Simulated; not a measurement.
Reactions of C$_{2}$H$_{9}$AlSSi, SMILES `CC[SiH]([AlH2])S`.

Isolated molecules relaxed with PBE0-D4/def2-TZVP; ΔE leaves out vibrations. CCSD(T)/CBS is the MP2 limit (def2-TZVPP, def2-QZVPP) plus CCSD(T) − MP2 in def2-TZVPP, frozen cores. This one scheme is used for every species. One conformer a species, not always the lowest. Close contacts that the SMILES don't draw, and that count in the energies: S···Al 2.51 Å in `CC[SiH]([AlH2])S`; S···Al 2.49 Å in `O[SiH]([AlH2])S`.

```tsv
reaction	CCSD(T)/CBS(def2) (kcal/mol)
`CC[SiH]([AlH2])S` → `[AlH2][SiH2]S` + ethylene	36.3
`CC[SiH]([AlH2])S` + `OCF` → `[AlH2][SiH2]S` + `CCOCF`	17.8
`CC[SiH]([AlH2])S` + `C=CC(=C)O` → `O[SiH]([AlH2])S` + `C=CC(=C)CC`	?
`CC[SiH]([AlH2])S` + `FB(F)Cl` → `CC[SiH](F)[AlH2]` + `FB(S)Cl`	5.4
`CC[SiH]([AlH2])S` + H₂ → `CC[SiH2][AlH2]` + H₂S	?
`CC[SiH]([AlH2])S` + `OB(Cl)Cl` → `CCOB(Cl)Cl` + `[AlH2][SiH2]S`	19.2
`CC[SiH]([AlH2])S` + `O=CN[SiH3]` → `O=C[N]([AlH2])[SiH3]` + `CC[SiH2]S`	?
`CC[SiH]([AlH2])S` + `CC(=N)O` → `C/C(O)=[N]\[AlH2]` + `CC[SiH2]S`	-18.9
`CC[SiH]([AlH2])S` + `O[SiH2]S` → `[AlH2][O][SiH2]S` + `CC[SiH2]S`	-36.5
`CC[SiH]([AlH2])S` → `C[CH2][AlH2]` + `[SiH]S`	44.7
```

Problem. Fill in the missing values. (Estimate.)

Solution. The program gave: `CC[SiH]([AlH2])S` + `C=CC(=C)O` → `O[SiH]([AlH2])S` + `C=CC(=C)CC`: -28.7 kcal/mol; `CC[SiH]([AlH2])S` + H₂ → `CC[SiH2][AlH2]` + H₂S: +13.3 kcal/mol; `CC[SiH]([AlH2])S` + `O=CN[SiH3]` → `O=C[N]([AlH2])[SiH3]` + `CC[SiH2]S`: -19.8 kcal/mol.

Largest T1 diagnostic: 0.016, for `[SiH]S`.

Wall times of runs on species here (2 to 16 atoms): PBE0-D4/def2-TZVPP single point (25 runs), 0.05 to 39 s each on 2 to 4 threads, plus one NVIDIA H100 GPU for one of the runs; PBE0-D4/def2-TZVP vibrational analysis (18 runs), 0.15 s to 2.9 min each on 2 to 4 threads, plus one NVIDIA H100 GPU for one of the runs. They ran on various AMD EPYC, Arm Neoverse and Intel Xeon processors (where recorded). Some hosts and some GPUs were shared, so the times are rough. The program was a development build.
